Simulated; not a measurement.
Ideal-gas functions of `Cl/C=C\O[AsH2]` at 298.15 K and 1 bar, from a frequency run at PBE0-D4/def2-TZVP.

Molar mass 154.43 g/mol, point group Cs (symmetry number 1), electronic degeneracy 1, moments of inertia 41.652, 640.13, 676.962 u Å². Harmonic wavenumbers (cm⁻¹, unscaled): 22, 68, 117, 223, 470, 530, 719, 739, 791, 810, 874, 904, 1011, 1134, 1283, 1369, 1722, 2202, 2209, 3144, 3253.

Use S(trans) = R[1.5 ln M + 2.5 ln T − 1.1517]; rotational temperatures θ = 24.2544 K / I; S(rot) = R[ln(√π/σ · √(T³/θAθBθC)) + 1.5]; for each mode x = 1.438777 ν̃/T, S = R[x/(eˣ − 1) − ln(1 − e⁻ˣ)] and H = RT x/(eˣ − 1); 1 cm⁻¹ = 0.0119627 kJ/mol; R = 8.31446 J/(mol·K).

**Question.** By hand: the entropy, in J/(mol·K).

**Answer.** Translation 171.7. Rotation: θ = 0.5823, 0.0379, 0.0358 K, giving 118.0. Vibration, mode by mode: 26.97, 17.62, 13.18, 8.09, 3.09, 2.46, 1.19, 1.10, 0.90, 0.83, 0.65, 0.58, 0.37, 0.23, 0.12, 0.09, 0.02, 0.00, 0.00, 0.00, 0.00, in all 77.5. Electronic 0.0. Sum 367.2 J/(mol·K).

**Question.** By hand: H − E and G − E in kJ/mol, counted from the electronic energy.

**Answer.** Zero-point energy ½ × 23594 × 0.0119627 = 141.1; thermal vibration 10.3; translation, rotation and pV give 4 RT = 9.9. H − E = 161.3 kJ/mol, and G − E = 161.3 − 298.15 × 367.2/1000 = 51.8 kJ/mol.

Vibration gives 21 % of the entropy, 57.8 J/(mol·K) of it from the modes under 150 cm⁻¹: soft modes count most, and the harmonic formula is weakest for them. The sum counts one conformer and one mirror image; others add a mixing term.

Wall-clock times of runs on this molecule (9 atoms): PBE0-D4/def2-TZVP relaxation, 65 s; PBE0-D4/def2-TZVP vibrational analysis, 2.7 min. They ran on 4 threads (processor not recorded). The program was a development build.
